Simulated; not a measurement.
Mo, 42 electrons, occupied as [Kr] 4d5 5s1.

Method: scalar-relativistic Kohn-Sham, TASK exchange with Perdew-Wang LDA correlation, spin-unpolarised, spherical densities, finite nucleus; meta-GGA in the generalised Kohn-Sham scheme; Fermi nuclear charge, rms radius 4.4091 fm; computed with a radial shooting solver on a logarithmic mesh with Libxc functionals.

Energy parts (hartree):
| part | energy |
|---|---|
| total | -4048.06920 |
| kinetic | 4172.98389 |
| electron-nucleus | -9756.77320 |
| Hartree | 1658.47555 |
| exchange-correlation | -122.75544 |

Orbitals (lengths in bohr, moments of r in powers of bohr; r(90%) holds 90 % of the orbital's charge):
orbital,occ.,eigenvalue (hartree),<r>,<r^4>,r(90%)
1s,2,-730.1259,0.03521,7.252e-06,0.0631
2s,2,-103.7159,0.1539,0.001345,0.238
2p,6,-92.68096,0.1341,0.0009643,0.219
3s,2,-17.87805,0.4291,0.06919,0.634
3p,6,-14.23242,0.4305,0.07635,0.651
3d,10,-8.27758,0.4151,0.08389,0.663
4s,2,-2.46785,1.119,3.110,1.64
4p,6,-1.48269,1.248,5.236,1.86
5s,1,-0.14506,3.550,349.7,5.32
4d,5,-0.12726,1.961,58.73,3.28

The highest occupied level is 4d at -3.463 eV. The density falls to 0.001 e/bohr^3 at r = 4.69 bohr. For comparison, the ionisation energy in NIST's Atomic Spectra Database is 7.092 eV (measured). In exact Kohn-Sham theory the highest level is minus the ionisation energy, but local and semilocal functionals leave it too shallow, through self-interaction and a potential that decays too fast; potentials with the right tail come closer.

Beside tabulated values, note that spin-unpolarised runs miss the spin-polarisation part of the exchange energy of open shells.

Timing: the calculation behind this took 0.17 s (wall time) on one thread of Arm Neoverse N1. The host was shared with other jobs, which can slow a run.
